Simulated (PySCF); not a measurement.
Job file and geometry (Å, from GFN2-xTB) of an NMR shielding run on `[BH3-][P@+](N)(CC#C)CCP`, C5H14BNP2, GIAO PBE0/pcSseg-1 NMR shielding, non-relativistic, gas phase in PySCF; density fitting, a coarse starting grid and PySCF grid level 2 are the driver's defaults:

```
$ OMP_NUM_THREADS=1 python probes_run.py task.json out

{"job": {"kind": "nmr", "xc": "PBE0", "basis": "pcSseg-1"}, "charge": 0, "multiplicity": 1}
B     -1.686105    -0.707637    -1.577747
P     -0.468855    -0.909935    -0.102747
N     -0.013445    -2.516315     0.239276
C     -1.035361    -0.447359     1.600297
C     -1.416236     0.941385     1.672836
C     -1.735259     2.093588     1.733632
C      1.217705    -0.165551    -0.212917
C      1.140290     1.329003    -0.482958
P      2.800496     2.147147    -0.674279
H     -1.070105    -1.140372    -2.506731
H     -2.608779    -1.402270    -1.268817
H     -1.964528     0.440558    -1.675193
H      0.450305    -2.923129    -0.568631
H     -0.842267    -3.078773     0.416907
H     -1.905882    -1.074080     1.822504
H     -0.239835    -0.674824     2.316347
H     -2.012960     3.103727     1.782744
H      1.767571    -0.381302     0.707742
H      1.728132    -0.671563    -1.039359
H      0.614973     1.839570     0.329864
H      0.568645     1.514382    -1.397373
H      3.326333     1.185556    -1.538974
H      3.380415     1.525177     0.433656
```

Task: Write the output of this run.

Result: 
```
coarse grid: 19512 points
cycle   1  E = -960.3683134930  dE =  9.679e-01  |g| = 6.024e-01  |ddm| = 4.411e+00
cycle   2  E = -960.3709114025  dE = -2.598e-03  |g| = 6.060e-01  |ddm| = 1.496e+00
cycle   3  E = -960.4657649192  dE = -9.485e-02  |g| = 1.332e-01  |ddm| = 7.630e-01
cycle   4  E = -960.4694072201  dE = -3.642e-03  |g| = 6.094e-02  |ddm| = 1.445e-01
cycle   5  E = -960.4702595174  dE = -8.523e-04  |g| = 1.567e-02  |ddm| = 4.830e-02
cycle   6  E = -960.4703190508  dE = -5.953e-05  |g| = 3.382e-03  |ddm| = 1.897e-02
cycle   7  E = -960.4703217607  dE = -2.710e-06  |g| = 8.825e-04  |ddm| = 4.446e-03
final grid: 177304 points
cycle   8  E = -960.5235433564  dE = -6.376e-05  |g| = 9.203e-03  |ddm| = 5.063e-02
cycle   9  E = -960.5235391004  dE =  4.256e-06  |g| = 1.035e-02  |ddm| = 1.797e-02
cycle  10  E = -960.5235646587  dE = -2.556e-05  |g| = 1.264e-03  |ddm| = 9.765e-03
cycle  11  E = -960.5235650502  dE = -3.915e-07  |g| = 4.381e-04  |ddm| = 1.590e-03
cycle  12  E = -960.5235650852  dE = -3.503e-08  |g| = 2.313e-04  |ddm| = 4.552e-04
cycle  13  E = -960.5235650988  dE = -1.359e-08  |g| = 2.700e-05  |ddm| = 2.035e-04
cycle  14  E = -960.5235650990  dE = -1.737e-10  |g| = 8.574e-06  |ddm| = 4.457e-05
converged SCF energy = -960.5235650990

GIAO shielding tensors (ppm)
atom      isotropic    diamagn.    paramagn.     s11        s22        s33       span
  0 B      147.437     191.336     -43.899    141.608    142.771    157.932     16.324
  1 P      259.252     968.436    -709.184    164.288    254.541    358.928    194.640
  2 N      222.085     321.609     -99.524    189.561    234.990    241.704     52.143
  3 C      161.357     256.332     -94.975    143.902    161.755    178.415     34.512
  4 C      105.452     263.213    -157.761      9.553     15.509    291.294    281.741
  5 C      105.619     259.278    -153.659     33.225     34.582    249.050    215.825
  6 C      139.608     258.933    -119.325    113.625    133.750    171.451     57.826
  7 C      172.960     253.957     -80.997    167.283    170.836    180.763     13.480
  8 P      461.355     964.425    -503.070    389.029    408.228    586.809    197.780
  9 H       31.055      30.955       0.100     28.032     29.566     35.568      7.536
 10 H       30.988      30.423       0.565     27.950     29.232     35.782      7.832
 11 H       30.603      30.694      -0.091     27.239     30.081     34.489      7.250
 12 H       30.964      32.745      -1.781     23.948     27.937     41.005     17.057
 13 H       30.943      31.568      -0.625     23.706     27.729     41.394     17.687
 14 H       28.986      29.049      -0.063     23.887     28.459     34.613     10.725
 15 H       28.878      30.930      -2.052     25.117     27.799     33.719      8.602
 16 H       30.125      34.987      -4.862     24.655     25.274     40.445     15.790
 17 H       29.548      35.453      -5.905     25.851     30.355     32.438      6.587
 18 H       29.852      35.832      -5.980     25.175     31.103     33.279      8.104
 19 H       29.277      33.905      -4.628     20.962     29.414     37.457     16.495
 20 H       30.040      32.984      -2.944     23.889     31.013     35.217     11.328
 21 H       29.173      29.511      -0.337     24.664     28.097     34.759     10.095
 22 H       29.055      29.552      -0.496     24.504     28.305     34.357      9.853
```

Size and cost of the density-fitted run: 237 basis functions, 69 s wall time on 1 thread of an Arm Neoverse V1, shared host; peak memory 1.1 GiB.
